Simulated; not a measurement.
Q: Charge is removed step by step from the 5s level of neutral silver, starting from [Kr] 4d10 5s1. Code: a radial shooting solver on a logarithmic mesh with Libxc functionals. Model: scalar-relativistic Kohn-Sham, PBE, spin-unpolarised, spherical densities, finite nucleus; Fermi nuclear charge, rms radius 4.5454 fm. At the starting occupation the eigenvalue is -4.405 eV. Estimate the energy to remove one whole electron from this level, the eigenvalue at the end, and how far E(n) bends from a straight line.

A: Delta-SCF 7.757 eV; final eigenvalue -11.285 eV; the deviation from the straight line is -0.862 eV at 0.5 electron removed, the largest on the grid computed. Slater's transition state (half an electron removed) gives 7.715 eV. Integrating minus the eigenvalue over the occupation (Janak's theorem) gives 7.759 eV. In this scalar-relativistic scheme the density is built from large components alone, so the theorem holds only approximately. The mean slope of the eigenvalue, de/dn, is 6.88 eV per electron. Ionisation energy of Ag in the NIST Atomic Spectra Database: 7.576 eV (measured).

Beside tabulated values, note that spin-unpolarised runs miss the spin-polarisation part of the exchange energy of open shells.

Cost: 11 timed runs behind this took 0.09 to 0.11 s of wall time each (median 0.1 s), on one thread (processor not recorded).
